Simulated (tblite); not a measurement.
Species: C6H7NSi.
SMILES with atom numbers: `[CH:1]#[C:2][SiH2:3][CH2:4][C:5](=[CH2:6])[C:7]#[N:8]` (hydrogens: H9 on C1; H10, H11 on Si3; H12, H13 on C4; H14, H15 on C6)

Computed with GFN2-xTB (tblite), gas phase: L-BFGS steps from a force-field or distance-geometry start until the largest atomic force falls under 0.01 eV/Å.

The end geometry, which sets the zero of energy:
```
atom  x, y, z in Å
C1     -2.6549   -1.2832    0.4166
C2     -2.0073   -0.2707    0.4569
Si3    -0.9880    1.2714    0.5106
C4      0.4296    1.0065   -0.7584
C5      1.2439   -0.1883   -0.3945
C6      1.0997   -1.4005   -0.9303
C7      2.2025    0.0183    0.6270
N8      2.9776    0.2130    1.4496
H9     -3.2253   -2.1672    0.3851
H10    -0.4313    1.4480    1.8527
H11    -1.7951    2.4152    0.0750
H12     0.0102    0.8694   -1.7554
H13     1.0617    1.8955   -0.7769
H14     1.6970   -2.2372   -0.6105
H15     0.3753   -1.5820   -1.7061
```

Problem. These geometries come from the run, each turned onto the end geometry. Order them by energy, lowest first.
A.
```
atom  x, y, z in Å
C1     -2.7859   -1.2205    0.5551
C2     -2.0621   -0.2609    0.5170
Si3    -0.9833    1.2396    0.5031
C4      0.4120    0.9609   -0.7877
C5      1.2690   -0.2034   -0.4228
C6      1.2694   -1.3765   -1.0552
C7      2.1133    0.0005    0.6966
N8      2.7876    0.1960    1.6032
H9     -3.4191   -2.0600    0.5855
H10    -0.3773    1.4080    1.8247
H11    -1.7745    2.3987    0.0757
H12    -0.0097    0.8046   -1.7813
H13     1.0259    1.8633   -0.8213
H14     1.8950   -2.1944   -0.7425
H15     0.6354   -1.5478   -1.9086
```
B.
```
atom  x, y, z in Å
C1     -2.8864   -1.2072    0.6019
C2     -2.1578   -0.2498    0.5340
Si3    -1.0482    1.2299    0.4892
C4      0.4080    0.9253   -0.7351
C5      1.3207   -0.2084   -0.3972
C6      1.3558   -1.3459   -1.0887
C7      2.1942   -0.0465    0.7066
N8      2.9213    0.0819    1.5840
H9     -3.5263   -2.0398    0.6597
H10    -0.4991    1.5207    1.8100
H11    -1.7936    2.3895   -0.0115
H12    -0.0131    0.7523   -1.7277
H13     0.9879    1.8495   -0.7944
H14     2.0237   -2.1541   -0.8533
H15     0.7086   -1.4892   -1.9361
```
C.
```
atom  x, y, z in Å
C1     -2.8587   -1.1888    0.5987
C2     -2.1110   -0.2496    0.5421
Si3    -1.0194    1.2386    0.5030
C4      0.4029    0.9362   -0.7482
C5      1.2950   -0.2095   -0.4124
C6      1.3352   -1.3575   -1.0896
C7      2.1625   -0.0412    0.6958
N8      2.8834    0.1133    1.5743
H9     -3.5059   -2.0166    0.6448
H10    -0.4901    1.4706    1.8473
H11    -1.7999    2.3642   -0.0252
H12    -0.0122    0.7764   -1.7442
H13     0.9988    1.8492   -0.7835
H14     2.0073   -2.1513   -0.8131
H15     0.7077   -1.5259   -1.9484
```
D.
```
atom  x, y, z in Å
C1     -2.8975   -1.2248    0.6034
C2     -2.1647   -0.2448    0.5343
Si3    -1.0336    1.2265    0.4718
C4      0.4068    0.9290   -0.7452
C5      1.3171   -0.2180   -0.3835
C6      1.3540   -1.3458   -1.0935
C7      2.2378   -0.0498    0.7435
N8      2.9281    0.0818    1.5922
H9     -3.5371   -2.0530    0.6621
H10    -0.4986    1.5334    1.8070
H11    -1.7961    2.4045   -0.0066
H12    -0.0332    0.7655   -1.7337
H13     0.9829    1.8541   -0.8010
H14     2.0309   -2.1585   -0.8587
H15     0.6989   -1.4919   -1.9509
```
E.
```
atom  x, y, z in Å
C1     -2.6983   -1.2446    0.4809
C2     -2.0340   -0.2421    0.5008
Si3    -0.9785    1.2767    0.5222
C4      0.3993    0.9727   -0.7803
C5      1.2387   -0.2023   -0.4111
C6      1.1966   -1.3948   -1.0053
C7      2.1211    0.0032    0.6778
N8      2.8373    0.1950    1.5527
H9     -3.2855   -2.1185    0.4642
H10    -0.3840    1.4420    1.8482
H11    -1.7571    2.4470    0.1076
H12    -0.0433    0.8045   -1.7623
H13     1.0259    1.8641   -0.8405
H14     1.8205   -2.2092   -0.6782
H15     0.5367   -1.5854   -1.8352
```

Solution. E (0.004 eV), A (0.009 eV), C (0.023 eV), B (0.041 eV), D (0.268 eV).

In the order of the answer:

```tsv
step	E above end (eV)	largest force (eV/Å)	rms force component (eV/Å)	rms distance from end (Å)	rms bond change (Å)	bond most changed (Å)
64	0.004	0.03	0.010	0.105	0.000	Si3–H10 -0.001
40	0.009	0.03	0.012	0.172	0.001	C2–Si3 -0.001
16	0.023	0.08	0.027	0.225	0.001	C2–Si3 -0.003
6	0.041	0.31	0.078	0.239	0.002	Si3–C4 +0.006
1	0.268	7.88	1.595	0.243	0.021	C5–C7 +0.049
```

What follows is the cost of the whole relaxation. The run took 0.52 s on one thread, Arm Neoverse V2 (aarch64), shared host.
